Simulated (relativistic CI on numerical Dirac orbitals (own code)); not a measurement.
# Radial parameters of Bh XVIII

Computed by Dirac-Coulomb-Breit CI, separate exchange-only KLI orbitals for each configuration, model QED, unscaled Slater integrals (own radial code, finite nucleus).

Slater integrals F^k, G^k are unscaled and averaged over j, outside the closed core [Xe] 4f14 5d10 6p6; ζ comes from projecting the Hamiltonian with its Breit term on Σ l·s of the shell.

- 5f4.6s2: F^2(5f,5f) = 145170, F^4(5f,5f) = 98202, F^6(5f,5f) = 73609, ζ(5f) = 12375 cm⁻¹; <r>(5f) = 0.7045, <r^2>(5f) = 0.5666 (bohr units).
- 5f6: F^2(5f,5f) = 143800, F^4(5f,5f) = 97204, F^6(5f,5f) = 72820, ζ(5f) = 12048 cm⁻¹; <r>(5f) = 0.7114, <r^2>(5f) = 0.5779 (bohr units).
- 5f5.6s: F^2(5f,5f) = 144490, F^4(5f,5f) = 97704, F^6(5f,5f) = 73215, ζ(5f) = 12211, G^3(5f,6s) = 56923 cm⁻¹; <r>(5f) = 0.7079, <r^2>(5f) = 0.5722, <r>(6s) = 0.9324, <r^2>(6s) = 0.9637 (bohr units).

Averages of the first 10 configurations, taken without configuration mixing, which lowers the lowest level and can move excited configurations by several eV; other configurations of the list can lie among them:

| Configuration | Parity | States | Average energy above the lowest level (eV) |
| --- | --- | --- | --- |
| 5f4.6s2 | even | 1001 | 16.7 |
| 5f6 | even | 3003 | 95.2 |
| 5f5.6s | odd | 4004 | 54.8 |
| 5f3.6s2.5g | odd | 6552 | 187.9 |
| 5f2.6s2.6d2 | even | 4095 | 257.1 |
| 5f3.6s2.6d | odd | 3640 | 134.4 |
| 5f3.6s2.7s | odd | 728 | 178.3 |
| 5f3.6s2.6f | even | 5096 | 206.5 |
| 5f2.6s2.7s2 | even | 91 | 349.0 |
| 5f4.7s2 | even | 1001 | 416.3 |

Timing: the calculation behind this took 1.7 s of wall time on one thread (processor not recorded).
